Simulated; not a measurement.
Computed with an electronic-structure code on PBE0-D4/def2-TZVP structures; ΔE is electronic, products minus reactants. CCSD(T)/CBS adds triple-zeta CCSD(T) − MP2 to the extrapolated MP2 energy (def2 sets, frozen cores). This one scheme is used for every species. Functionals use def2-TZVPP. B3LYP here is the variant with VWN-RPA as its local correlation; programs differ in this. Each species was taken in one conformer, which may not be the lowest.

Consider the ligand exchange at the Al–N bond: `[AlH2][NH][AlH2]` + `C=CCO` → `C=CC[O][AlH2]` + `[NH2][AlH2]`.

`[AlH2][NH][AlH2]`:

```xyz
8

Al    0.554    1.130    1.024
N    -0.044   -0.439    0.417
Al   -0.532   -0.907   -1.235
H     0.693    2.316   -0.014
H     0.918    1.270    2.561
H    -0.117   -1.173    1.113
H    -1.029   -2.390   -1.498
H    -0.444    0.193   -2.369
```

`C=CCO`:

Cartesian coordinates in Å:
```
C 0.238 -1.379 -0.676
C -0.206 -0.562 0.269
C 0.282 0.834 0.465
O -0.767 1.781 0.394
H 1.015 -1.068 -1.369
H -0.146 -2.386 -0.789
H -0.990 -0.888 0.950
H 1.076 1.058 -0.260
H 0.709 0.949 1.466
H -1.212 1.660 -0.449
```

`C=CC[O][AlH2]`:

Cartesian coordinates in Å:
```
C -2.063 -0.433 0.329
C -1.169 0.534 0.187
C -0.024 0.483 -0.770
O 1.191 0.720 -0.106
Al 2.425 -0.318 0.401
H -2.888 -0.351 1.028
H -2.005 -1.346 -0.257
H -1.235 1.437 0.789
H -0.024 -0.486 -1.288
H -0.150 1.261 -1.534
H 2.354 -1.845 -0.016
H 3.588 0.341 1.238
```

`[NH2][AlH2]`:

Z-matrix (Å, degrees):
```
N
Al 1 1.766
H 1 1.007 2 124.9
H 1 1.007 2 124.9 3 180.0
H 2 1.583 1 117.9 3 -180.0
H 2 1.583 1 117.9 3 0.0
```

```csv
level,ΔE (kcal/mol),difference from CCSD(T)/CBS
PBE-D4,-8.7,0.3
r2SCAN-D4,-9.3,-0.3
B3LYP-D4,-10.2,-1.2
ωB97X-V,-9.5,-0.5
ωB97M-V,-9.3,-0.3
B2PLYP,-9.8,-0.8
PBE,-8.6,0.4
PBE0,-8.4,0.6
HF/def2-TZVPP,-10.2,-1.2
MP2/def2-TZVPP,-9.0,0.0
CCSD/def2-TZVPP,-9.1,-0.1
CCSD(T)/def2-TZVPP,-8.8,0.2
HF/def2-QZVPP,-10.4,-1.4
MP2/def2-QZVPP,-9.2,-0.2
SCS-MP2/def2-QZVPP,-9.4,-0.4
CCSD/CBS(def2),-9.3,-0.3
CCSD(T)/CBS,-9.0,0
```

Largest T1 diagnostic among the species: 0.013.

In def2-TZVPP, CCSD(T) changes the Hartree–Fock value by +1.4 kcal/mol (the triples alone add +0.3 kcal/mol) and MP2 changes it by +1.2 kcal/mol.

CCSD(T)/CBS has its own doubt, a few kJ/mol and more with outer-core shells, so smaller differences from it don't rank the levels.

Wall times of runs on species here (6 to 12 atoms): PBE-D4/def2-TZVPP single point (4 runs), 1.4 to 2.2 s each on 2 to 4 threads; B3LYP-D4/def2-TZVPP single point (4 runs), 2.1 to 3.8 s each on 2 to 4 threads; B97M-V/def2-TZVPP single point (3 runs), 4.9 to 5.5 s each on 2 to 4 threads; PBE0-D4/def2-TZVP relaxation (4 runs), 10 to 56 s each on 2 to 4 threads; CCSD(T)/def2-TZVPP single point (4 runs), 8 s to 2.1 min each on 2 to 4 threads; CCSD(T)/def2-QZVPP single point, 77 s on 2 threads. They ran on various Arm Neoverse and Intel Xeon processors (where recorded). Some hosts were shared, so the times are rough. The program was a development build.
